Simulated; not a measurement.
## Which is lower?

Two relaxed structures of C2H3NSi, closed shell (PBE0-D4/def2-TZVP; forces vanish, vibrations not checked).

A:

```
7
angstrom
C -1.9410 -0.1784 -1.0572
Si 1.4692 0.1919 0.8370
N 0.3652 -0.4432 -0.1098
C -0.8304 -0.2793 -0.5837
H -2.9150 -0.0880 -1.4712
H 2.7411 -0.5335 0.9845
H 1.3584 1.4579 1.6026
```

B:

C1  (-1.916, -0.548, -1.136)
Si2  (-1.545, 0.999, -0.439)
N3  (0.141, 0.375, 0.261)
C4  (1.163, 0.211, 0.755)
H5  (-2.855, -0.661, -1.675)
H6  (-1.320, -1.456, -1.110)
H7  (2.115, 0.072, 1.220)
(Å)

Program: an electronic-structure code. Basis: def2-TZVPP. Cores are frozen in the correlated methods. B3LYP uses VWN-RPA correlation.

Which structure is lower at CCSD(T), and by how much? (To be estimated.)

The calculation gives: B, by 5.14 kcal/mol (electronic energy, against the other). By their contacts, A is C₂H₃NSi (C#CN=[SiH2]) and B is C₂H₃NSi ([CH][N][Si][CH2]).

Do the other methods give the same order? (A judgement: the text doesn't fix the answer.)

Computed: Not all: r2SCAN-D4, PBE0-D4, HF give the other order.

```tsv
method	E(B) − E(A) (kcal/mol)
PBE-D4	-1.67
r2SCAN-D4	0.83
PBE0-D4	0.00
B3LYP-D4	-0.15
wB97M-V	-3.06
HF	0.86
MP2	-2.09
CCSD	-4.61
CCSD(T)	-5.14
```

No T1 diagnostic of these runs exceeds 0.020. The restricted Hartree–Fock reference is unstable towards an unrestricted one at one or more of these structures.

Labels in which every atom is bracketed show which atoms are joined, not bond orders.

For scale, one of the runs: CCSD(T)/def2-TZVPP, 177 basis functions, launched by `dft run in.yaml --threads 2 --pin off --events-out ev --progress --plain --max-ram 4352MiB`. Time: 42 s of wall clock on 2 CPU threads of an Intel Xeon Platinum 8175M; the host was shared. Peak host memory: 1.6 GiB.
